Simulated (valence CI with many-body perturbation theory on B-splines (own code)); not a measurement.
Results of a calculation; reference values are marked as such.
Sensitivity of CI+MBPT for Fl CII

Level of theory: valence CI with perturbative core correlation (CI+MBPT): three valence electrons over a frozen Dirac-Fock core [Ne], radial functions for each j: 6 s, 6 p, 5 d, 3 f, 1 g, with the one-electron correlation potential Σ1 (screened to all orders), the two-electron term Σ2, the three-electron term Σ3, Breit, model QED; selected single and double excitations, second order for the rest, scaled by the run's own slope (own B-spline code, finite nucleus).

No measured spectrum was set against this ion. As an estimate, large intervals hold to a few tenths of a per cent, small ones and those within an open d or f shell to about a per cent. The start configuration was taken from a lighter ion of the sequence.

The reference run has the lowest level (3s^2 3p1/2) J=1/2 and an ionisation energy of 20616.5 eV. Its largest variational space holds 2895 state functions.

Levels are named by their leading jj configuration (3d3/2^4 stands for four electrons in 3d with j = 3/2), which in mixed levels can hold well under half, so a name can repeat and another be missing. Letters in brackets count levels of one name in rising energy.

Changed runs:
A. logarithmic knot step 0.27 → 0.4
B. QED terms on → off
C. natural orbitals for correlation on → off; orbitals per symmetry with explicit Σ2 and valence Breit (the others get mean screening factors) 5 → 4
D. Davidson tolerance 2e-05 → 0.03 (bad on purpose)

Excitation energies of the reference run in Ry, and shifts in cm⁻¹:

```tsv
Level	Reference	A	B	C	D
(3s 3p1/2^2) J=1/2	24.24	-7.5	+159540	-75	0
(3s^2 3p3/2) J=3/2	246.71	+17	+7574	-3363	0
(3s 3p1/2 3p3/2) J=3/2 [a]	266.51	+8.5	+163441	-4444	0
(3s 3p1/2 3p3/2) J=5/2	268.91	+8.9	+165097	-4480	+0.1
(3s 3p1/2 3p3/2) J=3/2 [b]	270.86	+14	+133885	-4157	0
(3s 3p1/2 3p3/2) J=1/2	272.80	+9.0	+165407	-3776	0
(3s^2 3d3/2) J=3/2	277.47	+20	+99029	-3095	0
(3s 3p1/2 3d3/2) J=3/2 [a]	292.94	+15	+230075	-5114	0
(3p1/2^2 3p3/2) J=3/2	295.66	+5.7	+286786	-4393	0
(3s 3p1/2 3d3/2) J=5/2	295.66	+17	+223151	-5096	+0.1
(3s 3p1/2 3d3/2) J=1/2	299.72	+17	+223180	-4120	0
(3s 3p1/2 3d3/2) J=3/2 [b]	301.57	+12	+252101	-3729	0
Ionisation energy (eV)	20616.5	+0.0016	+7.7	-0.9	0
```

Timing: 4 timed runs behind this needed 7.5 to 9.4 s of wall time each, on one thread of Arm Neoverse V1. The hosts were shared with other jobs, which can slow a run.
